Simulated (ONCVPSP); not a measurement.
# How hard is this Al (Z = 13) ONCV potential?

ONCVPSP 4.0.1 input, shortened (lines: element, Z, core and valence counts, functional; n l f; lmax; l rc ep ncon nbas qcut; lloc lpopt rc5 dvloc0; l nproj debl; icmod fcfact rcfact), PBE, fully relativistic:

```
  Al 13.00    3    2        4      upf
    1    0    2.00
    2    0    2.00
    2    1    6.00
    3    0    1.75
    3    1    1.25
    2
    0    1.70    0.00    4    6    3.20
    1    2.55    0.00    3    6    2.60
    2    2.45    0.13    5    9    3.70
    4    5    1.20    1.00
    0    1    2.70
    1    2    1.60
    2    2    2.40
    3    6.00    1.15
```

Open shells are filled in proportion to 2j + 1.

Question: For each optimised wave give the share of its norm inside rc, the residual kinetic energy above qcut (Ha) and the cutoffs (Ha) for errors of 10, 1, 0.1 and 0.01 mHa per electron.

Answer:

| wave | norm inside rc | residual KE | 10 mHa | 1 mHa | 0.1 mHa | 0.01 mHa |
| --- | --- | --- | --- | --- | --- | --- |
| 3s | 0.199 | 1.5e-03 | 3.3 | 5.5 | 12.8 | 25.3 |
| 3p j=3/2 | 0.319 | 2.3e-05 | 1.3 | 2.0 | 2.7 | 8.6 |
| p projector 2 j=3/2 | 0.175 | 3.1e-03 | 3.1 | 4.5 | 8.7 | 22.0 |
| 3p j=1/2 | 0.321 | 2.2e-05 | 1.3 | 2.0 | 2.7 | 8.3 |
| p projector 2 j=1/2 | 0.175 | 3.2e-03 | 3.1 | 4.5 | 8.1 | 22.0 |
| d projector 1 j=5/2 | 0.127 | 3.5e-04 | 2.6 | 5.5 | 13.8 | 43.4 |
| d projector 2 j=5/2 | 0.283 | 9.9e-02 | 12.0 | 50.1 | 60.5 | 66.0 |
| d projector 1 j=3/2 | 0.127 | 3.5e-04 | 2.6 | 5.5 | 13.8 | 43.5 |
| d projector 2 j=3/2 | 0.284 | 9.9e-02 | 12.1 | 50.1 | 60.5 | 66.0 |

The occupied waves need 5.5 Ha and 13 Ha for 1 and 0.1 mHa. The cutoffs count occupied waves only; projector 2 of the d channel, the hardest unoccupied one, needs 50 Ha at the loose tolerance. Note: no bound ghost flagged; GHOST(+) flagged for s at 28.7 eV.

Timing: the ONCVPSP run behind this needed 4.5 s (wall time) on one thread (processor not recorded).
